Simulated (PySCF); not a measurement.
## Computed NMR parameters against published values

Molfile (atoms numbered from 1):
```
C6H9N
     RDKit          3D

 16 16  0  0  0  0  0  0  0  0999 V2000
    2.7468    0.6256   -1.5667 N   0  0  0  0  0  0  0  0  0  0  0  0
    1.9982    0.4696   -0.7162 C   0  0  0  0  0  0  0  0  0  0  0  0
    1.0339    0.2669    0.3351 C   0  0  0  0  0  0  0  0  0  0  0  0
   -0.1565    1.2404    0.1741 C   0  0  0  0  0  0  0  0  0  0  0  0
   -1.2690    0.3860   -0.4277 C   0  0  0  0  0  0  0  0  0  0  0  0
   -1.0808   -0.9592    0.2664 C   0  0  0  0  0  0  0  0  0  0  0  0
    0.4355   -1.1594    0.2500 C   0  0  0  0  0  0  0  0  0  0  0  0
    1.5440    0.4303    1.2892 H   0  0  0  0  0  0  0  0  0  0  0  0
    0.1002    2.0960   -0.4503 H   0  0  0  0  0  0  0  0  0  0  0  0
   -0.4589    1.6101    1.1547 H   0  0  0  0  0  0  0  0  0  0  0  0
   -2.2560    0.8143   -0.2600 H   0  0  0  0  0  0  0  0  0  0  0  0
   -1.1156    0.2741   -1.5024 H   0  0  0  0  0  0  0  0  0  0  0  0
   -1.4422   -0.8971    1.2946 H   0  0  0  0  0  0  0  0  0  0  0  0
   -1.6068   -1.7700   -0.2346 H   0  0  0  0  0  0  0  0  0  0  0  0
    0.7397   -1.6300   -0.6871 H   0  0  0  0  0  0  0  0  0  0  0  0
    0.7800   -1.7887    1.0694 H   0  0  0  0  0  0  0  0  0  0  0  0
  1  2  3  0
  2  3  1  0
  3  4  1  0
  4  5  1  0
  5  6  1  0
  6  7  1  0
  7  3  1  0
  3  8  1  0
  4  9  1  0
  4 10  1  0
  5 11  1  0
  5 12  1  0
  6 13  1  0
  6 14  1  0
  7 15  1  0
  7 16  1  0
M  END
```

Measured values that the calculation should reproduce: δ ¹³C C4/C7 30.5; C3 27.0; C5/C6 24.2 ppm (measured; solution, not stated per compound (mostly CDCl3 or CCl4); Pretsch, Buehlmann, Badertscher, Structure Determination of Organic Compounds, 4th ed. (2009)).

- GFN2-xTB geometry
- σ from GIAO-PBE0/pcSseg-1
- program: PySCF 2.14
- non-relativistic, one computed conformer, equivalent nuclei averaged, gas phase

Q: What does the calculation give, and how does it compare?

A: 
Reference values: measured (solution, not stated per compound (mostly CDCl3 or CCl4); Pretsch, Buehlmann, Badertscher, Structure Determination of Organic Compounds, 4th ed. (2009)).
| atoms | quantity | reference | computed | computed, scaled |
| --- | --- | --- | --- | --- |
| C4/C7 | δ ¹³C | 30.5 | 36.2 | 33.1 |
| C3 | δ ¹³C | 27.0 | 25.4 | 22.6 |
| C5/C6 | δ ¹³C | 24.2 | 31.1 | 28.1 |

Computed shifts are σ(ref) − σ with the named reference compound (TMS for H and C) calculated as an isolated molecule at the same level. The measured values may be among those fitted. Expected solution values come from regression of measured δ (H and C: mostly CDCl3, vs TMS) on computed σ: ¹³C: δ = 179.97 − 0.974σ (rms 2.1 ppm, 958 shifts, 2.3 ppm with the 13 outliers that the fit left out). A few per cent of atoms miss by over 2 rms, more outside the fitted compound classes.

Q: How far are the unscaled ¹³C shifts from the references?

A: Mean signed difference +3.67 ppm, mean absolute 4.73 ppm over 3 comparisons; the largest is +6.9 ppm at C5/C6 (sp3 CH2 in a ring).

The PBE0/pcSseg-1 NMR shielding run behind this (16 atoms in its input) took 19 s of wall time on one thread (processor not recorded).
